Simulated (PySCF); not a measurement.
**Np (neptunium, neutral): UHF calculation**

Configuration: [Rn] 5f4 6d1 7s2, one real determinant. Calculation: PySCF 2.14, in cc-pVDZ-X2C (9s8p6d4f1g, 100 functions); scalar relativity by spin-free X2C-1e.

```json
{
  "Total energy": "-28763.436502 hartree",
  "One-electron energy": "-39031.2907 hartree",
  "Hartree (Coulomb) energy": "10755.9002 hartree",
  "Exchange energy": "-488.0460 hartree",
  "⟨S²⟩": "8.9387",
  "⟨L²⟩": "40.573",
  "Sum of ⟨r⟩": "59.00 bohr",
  "Sum of ⟨r²⟩": "105.4 bohr²",
  "Traceless quadrupole moment −½Σ⟨3z² − r²⟩ along its main axis": "1.24 e·bohr²",
  "Langevin diamagnetic susceptibility": "-83.5 ×10⁻⁶ cm³/mol"
}
```

```tsv
shell	electrons	mean orbital energy (eV)	spread (eV)	rms radius, mean of both spins (bohr)
1s α	1	-119327.5	0	0.0150
1s β	1	-119327.4	0	0.0150
2s α	1	-22580.1	0	0.0608
2s β	1	-22580.1	0	0.0608
2p α	3	-18864.0	0.024	0.0576
2p β	3	-18864.0	0.017	0.0576
3s α	1	-5809.5	0	0.155
3s β	1	-5808.7	0	0.155
3p α	3	-4762.8	0.047	0.160
3p β	3	-4762.0	0.086	0.160
3d α	5	-3792.8	0.209	0.148
3d β	5	-3791.9	0.115	0.148
4s α	1	-1537.3	0	0.334
4s β	1	-1536.8	0	0.334
4p α	3	-1188.4	0.114	0.359
4p β	3	-1187.9	0.142	0.359
4d α	5	-816.83	0.138	0.376
4d β	5	-816.30	0.215	0.376
4f α	7	-432.86	1.460	0.375
4f β	7	-431.67	0.271	0.375
5s α	1	-359.81	0	0.695
5s β	1	-357.03	0	0.695
5p α	3	-248.59	0.047	0.778
5p β	3	-244.73	0.244	0.778
5d α	5	-122.44	1.417	0.922
5d β	5	-116.27	0.719	0.922
6s α	1	-61.852	0	1.55
6s β	1	-57.880	0	1.55
6p α	3	-31.842	0.625	1.90
6p β	3	-28.222	0.668	1.90
5f α	4	-11.910	0.976	1.50
6d α	1	-6.020	0	3.26
7s α	1	-5.914	0	4.55
7s β	1	-5.181	0	4.55
```

⟨L²⟩ = 40.57 against 72 for a pure L term, so this real determinant mixes terms. Spin-orbit coupling, absent here, splits the open shell strongly. ⟨S²⟩ = 8.94 against 8.75 shows spin contamination.

Densities and radii are taken from the X2C orbitals without a picture-change correction, which distorts them close to the nucleus.

Spin-orbit constants ζ (cm⁻¹) from the X2C one-electron operator on these orbitals: bare nucleus, nucleus screened by l(l+1)(2l+1)/3 electrons, and screened by the Breit-Pauli mean field of the electrons.

```
shell      bare  screened nucleus  mean field
   2p  19140000          18720000         n/a
   3p   4473000           4377000         n/a
   3d    669900            597900         n/a
   4p   1173000           1147000         n/a
   4d    162000            144600         n/a
   4f     38300             26770         n/a
   5p    268100            262400         n/a
   5d     30260             27010         n/a
   5f      3345              2338         n/a
   6p     43300             42360         n/a
   6d      2131              1902         n/a
```

To first order the Landé constant is A = 445.7 cm⁻¹, so the lowest level has J = 11/2 and lies 1.24 eV below the centre of the term. This holds in LS coupling only.
